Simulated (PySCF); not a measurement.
Isomers of C10H18, mass 138.141 u with the commonest isotopes. Computed with PBE0-D3(BJ)/def2-SVP geometry optimisation, gas phase (PySCF 2.14.0). One conformer each, none proved a minimum here; rigid rotors.

Question: Order these by radius of gyration √(Σ m r²/M), smallest first.
A. `[CH2:1]1[CH2:2][CH2:3][C:4]2([CH2:5][CH2:6]1)[CH2:7][CH2:8][CH2:9][CH2:10]2` with C6–C1–C2–C3 -55°, C1–C2–C3–C4 56°, C2–C3–C4–C5 -54°, C3–C4–C5–C6 54°
B. `[CH3:1][C@@H:2]1[CH2:3][CH2:4][C@H:5]([CH:6]2[CH2:7][CH2:8][CH2:9]2)[CH2:10]1` with C4–C5–C6–C7 71°, C1–C2–C3–C4 -167°, C2–C3–C4–C5 37°, C3–C4–C5–C6 106°, C5–C6–C7–C8 142°
C. `[CH3:1][CH2:2][CH2:3][C@H:4]1[CH2:5][CH2:6][C:7]2([CH2:8][CH2:9]2)[CH2:10]1` with C1–C2–C3–C4 -179°, C2–C3–C4–C5 178°, C3–C4–C5–C6 167°, C4–C5–C6–C7 -34°, C5–C6–C7–C8 -130°, C6–C7–C8–C9 -109°

Answer: A (2.154 Å), B (2.473 Å), C (2.606 Å).

Question: Order these by out-of-plane moment Σ m c² = (Ia + Ib − Ic)/2, smallest first.
A. `[CH2:1]1[CH2:2][CH2:3][C:4]2([CH2:5][CH2:6]1)[CH2:7][CH2:8][CH2:9][CH2:10]2` with C6–C1–C2–C3 -55°, C1–C2–C3–C4 56°, C2–C3–C4–C5 -54°, C3–C4–C5–C6 54° (spiro[4.5]decane)
B. `[CH3:1][CH2:2][CH2:3][C@H:4]1[CH2:5][CH2:6][C:7]2([CH2:8][CH2:9]2)[CH2:10]1` with C1–C2–C3–C4 -179°, C2–C3–C4–C5 178°, C3–C4–C5–C6 167°, C4–C5–C6–C7 -34°, C5–C6–C7–C8 -130°, C6–C7–C8–C9 -109°
C. `[CH3:1][C@@H:2]1[CH2:3][CH2:4][C@H:5]([CH:6]2[CH2:7][CH2:8][CH2:9]2)[CH2:10]1` with C4–C5–C6–C7 71°, C1–C2–C3–C4 -167°, C2–C3–C4–C5 37°, C3–C4–C5–C6 106°, C5–C6–C7–C8 142°

Answer: C (35.27 u·Å²), B (36.57 u·Å²), A (81.76 u·Å²).

Question: Order these by rotational constant A, largest first.
A. `[CH3:1][C@@H:2]1[CH2:3][CH2:4][C@H:5]([CH:6]2[CH2:7][CH2:8][CH2:9]2)[CH2:10]1` with C4–C5–C6–C7 71°, C1–C2–C3–C4 -167°, C2–C3–C4–C5 37°, C3–C4–C5–C6 106°, C5–C6–C7–C8 142°
B. `[CH2:1]1[CH2:2][CH2:3][C:4]2([CH2:5][CH2:6]1)[CH2:7][CH2:8][CH2:9][CH2:10]2` with C6–C1–C2–C3 -55°, C1–C2–C3–C4 56°, C2–C3–C4–C5 -54°, C3–C4–C5–C6 54°
C. `[CH3:1][CH2:2][CH2:3][C@H:4]1[CH2:5][CH2:6][C:7]2([CH2:8][CH2:9]2)[CH2:10]1` with C1–C2–C3–C4 -179°, C2–C3–C4–C5 178°, C3–C4–C5–C6 167°, C4–C5–C6–C7 -34°, C5–C6–C7–C8 -130°, C6–C7–C8–C9 -109°

Answer: A (3032 MHz), C (2948 MHz), B (2527 MHz).

| SMILES | point group | Ia (u·Å²) | Ib (u·Å²) | Ic (u·Å²) | κ | μa (D) | μb (D) | μc (D) |
| --- | --- | --- | --- | --- | --- | --- | --- | --- |
| C[C@@H]1CC[C@H](C2CCC2)C1 | C1 | 166.67 | 713.43 | 809.56 | -0.93 | 0.14 | 0.02 | 0.07 |
| C1CCC2(CC1)CCCC2 | C1 | 200.00 | 522.49 | 558.98 | -0.92 | 0.04 | 0.04 | 0.03 |
| CCC[C@H]1CCC2(CC2)C1 | C1 | 171.44 | 803.57 | 901.87 | -0.94 | 0.20 | 0.10 | 0.08 |

Run times: 3 timed runs behind this (PBE0-D3(BJ)/def2-SVP geometry optimisation; inputs of 28 atoms) took 2.3 to 6.1 min of wall time each, on one thread (processor not recorded).
